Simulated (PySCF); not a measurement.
**NQR parameters of SMILES Ic1ccccn1, C$_{5}$H$_{4}$IN**

Geometry:
| atom | x (Å) | y (Å) | z (Å) |
| --- | --- | --- | --- |
| I1 | 2.867 | -1.412 | -0.388 |
| C2 | 0.906 | -0.616 | -0.246 |
| C3 | 0.741 | 0.771 | -0.316 |
| C4 | -0.559 | 1.259 | -0.223 |
| C5 | -1.615 | 0.362 | -0.066 |
| C6 | -1.319 | -0.997 | -0.009 |
| N7 | -0.076 | -1.472 | -0.098 |
| H8 | 1.596 | 1.436 | -0.439 |
| H9 | -0.743 | 2.335 | -0.274 |
| H10 | -2.647 | 0.708 | 0.010 |
| H11 | -2.115 | -1.739 | 0.115 |

Calculated values (PySCF 2.14.0): field gradients with picture change, PBE/pcJ-1 (dyall-v2z on I), two-component X2C with spin–orbit coupling (screened-nuclear two-electron part), no solvent, Gaussian nuclear model, structure from PBE0-D3(BJ)/def2-SVP.

Quadrupole moments (barn): 127I -0.696, 14N 0.02044.

**Question.** Give Vzz, the asymmetry η and eQq/h.

**Answer.** 
| nucleus | atoms | Vzz (au) | η | eQq/h (MHz) |
| --- | --- | --- | --- | --- |
| 127I | I1 | 11.516 | 0.11 | -1883.3 |
| 14N | N7 | -1.049 | 0.19 | -5.04 |

**Question.** What do the heavy atoms' gradients become without picture change?

**Answer.** 
```
atoms  with picture change  without
   I1               11.516   12.491
```

Vzz in au. Without picture change the untransformed operator acts on decoupled orbitals, whose amplitude near the nucleus is too large.

The PBE/pcJ-1 I:dyall-v2z NMR shielding run behind this (11 atoms in its input) needed 1.9 min of wall time on one thread of Arm Neoverse V2, with a peak memory of 1.5 GiB. The host was shared with other jobs, which can slow a run.
